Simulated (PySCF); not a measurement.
Magnetic shielding above rings: a mixed set.

Probes without a nucleus sit at each ring's centroid and 1 Å off its mean plane on both sides; NICS is minus the shielding there, NICSzz its component along the normal. Level: GIAO PBE0/pcSseg-1 (PySCF, non-relativistic, gas phase) on the GFN2-xTB geometries, one conformer each. Atom numbers follow the mapped SMILES.

Question: Order these rings by mean NICS(1)zz, lowest (most negative) first (ppm).
A. ring C3–P4–C5–P7–C8 in `[CH3:1][O:2][c:3]1[p:4][c:5]([SiH3:6])[p-:7][c:8]1[CH3:9]` (charge -1)
B. ring C7–C8–C9–C10 in `[CH3:1][O:2][Si:3]([F:4])([O:5][CH3:6])[CH:7]1[CH2:8][CH2:9][CH2:10]1`
C. ring C3–C4–S5–C6–C10 in `[CH2:1]=[CH:2][c:3]1[cH:4][s:5][c:6]([C:7](=[O:8])[Cl:9])[cH:10]1`
D. ring P3–C4–C5–C6–C8 in `[CH3:1][CH2:2][P@H+:3]1[CH2:4][CH:5]=[C:6]([SiH3:7])[CH2:8]1` (charge +1)
E. ring C4–C5–C6–C7–C8 in `[CH2:1]=[C:2]([CH3:3])[C@H:4]1[CH:5]=[CH:6][CH+:7][CH2:8]1` (charge +1)
F. ring C3–C4–C5–Si6–C7 in `[N:1]#[C:2][C:3]1=[CH:4][CH2:5][SiH2:6][C@H:7]1[F:8]`
G. ring C3–C4–P5 in `[CH2:1]=[CH:2][C@@H:3]1[CH2:4][P@:5]1(=[O:6])[CH2:7][C:8]([CH3:9])=[O:10]`

Answer: A (-25.3), C (-21.8), G (-10.9), E (-8.9), D (-3.7), F (-1.7), B (5.7).

```tsv
SMILES	ring	NICS(0)	NICS(1)	NICS(1)zz	HOMA	rms pucker (Å)	ring atoms with four or more neighbours
COc1pc([SiH3])[p-]c1C	5-membered ring with 2 P; formal bonds all aromatic	-10.5	-10.5	-25.3	0.76	0.00	0
C=Cc1csc(C(=O)Cl)c1	5-membered ring with S; formal bonds all aromatic	-10.8	-10.4	-21.8	0.86	0.00	0
C=C[C@@H]1C[P@]1(=O)CC(C)=O	3-membered ring with P; formal bonds all single	-23.2	-6.2	-10.9	–	0.00	3
C=C(C)[C@H]1C=C[CH+]C1	5-membered carbocycle; formal bonds 1 double, 4 single	0.6	-4.8	-8.9	–	0.04	2
CC[P@H+]1CC=C([SiH3])C1	5-membered ring with P; formal bonds 1 double, 4 single	-3.3	-4.1	-3.7	–	0.07	3
N#CC1=CC[SiH2][C@H]1F	5-membered ring with Si; formal bonds 1 double, 4 single	-2.3	-3.3	-1.7	–	0.02	3
CO[Si](F)(OC)C1CCC1	4-membered carbocycle; formal bonds all single	1.4	0.1	5.7	–	0.09	4
```

NICS(0) gives another order. The isotropic NICS(1) gives the same order. HOMA uses Krygowski's 1993 parameters; it is left out where a ring has a four-coordinate atom, a triple bond, no multiple bond or a kind of bond without parameters. NICS(1) and NICS(1)zz are means over the two faces.

Run times: 7 timed runs behind this (PBE0/pcSseg-1 NMR shielding; inputs of 14 to 23 atoms) took 43 s to 2 min of wall time each (median 54 s), on one thread of various AMD EPYC and Arm Neoverse processors (where recorded). Some hosts were shared with other jobs, which can slow a run.
